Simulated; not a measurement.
Neutral bohrium, [Rn] 5f14 6d5 7s2. Calculated with a radial shooting solver on a logarithmic mesh with Libxc functionals: non-relativistic Kohn-Sham, exchange-only B88, spin-polarised, spherical densities, point nucleus. Every spin shell is full or empty, so the densities are truly spherical. Functionals are evaluated on that one density, not self-consistently. Rank these orbital-free kinetic functionals by their error against the exact value of the orbitals, and give that value: Thomas-Fermi, von Weizsacker, TF + vW/5, LC94, APBEK, revAPBEK, Perdew 92, Pearson, PG1, DePristo-Kress, Ernzerhof.

Answer. Exact: 36734.5 hartree. From best to worst, with 100 (|E| - |E exact|)/|E exact| (equal figures are ties): LC94 +0.04, APBEK +0.06, revAPBEK +0.17, DePristo-Kress -0.19, Ernzerhof -0.45, Perdew 92 -0.62, Pearson -0.75, TF + vW/5 +2.23, Thomas-Fermi -4.19, PG1 +11.10, von Weizsacker -67.91.

The run behind this took 0.33 s (wall time) on one thread (processor not recorded).
